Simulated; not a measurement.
Values are calculated unless marked as measured or tabulated.
Valence configurations of the radon ion Rn+. Code: a radial shooting solver on a logarithmic mesh with Libxc functionals. Model: scalar-relativistic Kohn-Sham, SCAN, spin-polarised, spherical densities, finite nucleus; open shells are filled with parallel spins first (spin-orbit coupling, left out, can overturn this in heavy ions); meta-GGA in the generalised Kohn-Sham scheme; Fermi nuclear charge, rms radius 5.6915 fm. Energies are relative to [Hg] 6p5; eigenvalues in eV for spin up.

valence,E (eV),moment (Bohr magnetons),e(4f),e(5d),e(6p),e(6s)
[Hg] 6p5,0.000,1,-228.25,-56.563,-16.726,-31.811
[Xe] 4f14 5d9.5 6s2 6p5.5,20.653,1,-231.86,-59.277,-17.203,-32.761
[Xe] 4f14 5d10 6s1 6p6,15.228,1,-230.06,-58.214,-17.434,-32.937
[Xe] 4f13 5d10 6s2 6p6,222.20,1,-251.82,-63.962,-17.778,-33.978
[Xe] 4f14 5d9 6s2 6p6,41.955,1,-235.47,-61.974,-17.667,-33.675
[Xe] 4f13.5 5d10 6s1.5 6p6,116.49,1,-240.87,-61.056,-17.607,-33.468
[Xe] 4f14 5d10 6s1.5 6p5.5,7.591,1,-229.16,-57.382,-17.073,-32.368
[Xe] 4f13.5 5d10 6s2 6p5.5,108.64,1,-239.97,-60.244,-17.259,-32.909

NIST lists [Hg] 6p5 as the ground configuration; this level of theory agrees among the configurations tried. The energies are those of spherical high-spin densities, not of single terms.

Cost: 8 timed runs behind this took 0.36 to 0.49 s of wall time each (median 0.42 s), on one thread (processor not recorded).
